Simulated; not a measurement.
Reaction (redistribution): `CC(F)[SiH2]F` + `[AlH2][NH][AlH2]` → `F[SiH2][NH][AlH2]` + `C[CH](F)[AlH2]`

Gas-phase electronic energies from the program, PBE0-D4/def2-TZVP geometries. CCSD(T)/CBS is the MP2 limit (def2-TZVPP, def2-QZVPP) plus CCSD(T) − MP2 in def2-TZVPP, frozen cores. Functionals use def2-TZVPP. Each species was taken in one conformer, which may not be the lowest.

| level | ΔE (kcal/mol) |
| --- | --- |
| r2SCAN-D4 | 8.7 |
| PBE | 7.9 |
| SCS-MP2/def2-QZVPP | 8.2 |
| CCSD/CBS(def2) | 7.7 |

(1) What does CCSD(T)/CBS give? (An estimate is asked.)

Largest T1 diagnostic among the species: 0.012.

Answers

(1) Computed: +8.0 kcal/mol. The listed levels differ from it by 0.7, -0.1, 0.2, -0.3 kcal/mol.

In def2-TZVPP, CCSD(T) changes the Hartree–Fock value by +1.1 kcal/mol (the triples alone add +0.2 kcal/mol) and MP2 changes it by +1.3 kcal/mol.

CCSD(T)/CBS has its own doubt, a few kJ/mol and more with outer-core shells, so smaller differences from it don't rank the levels.

Wall-clock times of runs on species here: PBE0-D4/def2-TZVP vibrational analysis (3 runs), 60 s to 2.4 min each. They ran on 2 threads of various Arm Neoverse and Intel Xeon processors. Shared hosts; development build.
